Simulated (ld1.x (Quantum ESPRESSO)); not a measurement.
Fe (Z = 26): PAW pseudisation with LDA (PZ), scalar-relativistic reference atom.

```json
{"Element": "Fe", "Generator": "ld1.x (Quantum ESPRESSO) 7.5", "Type": "PAW", "Functional": "LDA (PZ)", "Relativity": "scalar-relativistic", "Frozen core": "[Ne]", "Valence charge": "16", "Reference configuration": "3s2 3p6 3d6 4s2 4p0", "Partial waves": "3s (bound): rcut 1.35, rcutus 1.65 bohr; 4s (bound): rcut 1.35, rcutus 1.65 bohr; 3p (bound): rcut 1.20, rcutus 1.40 bohr; 4p (bound, empty): rcut 1.20, rcutus 1.40 bohr; 3d (bound): rcut 0.85, rcutus 1.00 bohr; 3d channel at 0.35 Ry: rcut 0.85, rcutus 1.00 bohr", "Local potential": "all-electron potential smoothed inside 1.20 bohr (lloc = -1)", "Core correction": "Bessel-smoothed model core, default radius (core density twice the valence density)", "Augmentation charge": "PSQ, inside the norm-conserving radii"}
```

All-electron outer shells of the reference configuration (LDA (PZ), scalar-relativistic, ld1.x):

```
shell  level (eV)  outermost node (bohr)  outermost maximum (bohr)
   2s     -817.90                   0.08                      0.22
   2p     -698.00                      –                      0.18
   3s      -93.51                   0.33                      0.70
   3p      -59.93                   0.30                      0.72
   3d       -7.75                      –                      0.71
   4s       -5.49                   1.01                      2.38
   4p       -1.44                   1.10                      3.29
```

What the tests gave:

```
Configuration tests                       : 1 of 9 tests not solved or not reliable; not counted: 3s2 3p6 3d4 4s0 4p0 (solver errors, printed error -1470 eV)
Lowest eigenvalue of the overlap operator : -0.27 (p channel); it is negative, so in a basis up to 400 Ry S is not positive definite and the file is unfit for use
Density cutoff estimated by the generator : 717 Ry
```

The ghost test of this file was not conclusive. Its overlap operator is not positive definite in a basis up to 400 Ry (lowest eigenvalue s -0.03, p -0.27), so the file is unfit for use: the generalised eigenproblem breaks down once the basis is large enough, and its test numbers describe a broken file.

Generation and tests took about 3.5 s on one core of a shared server CPU.
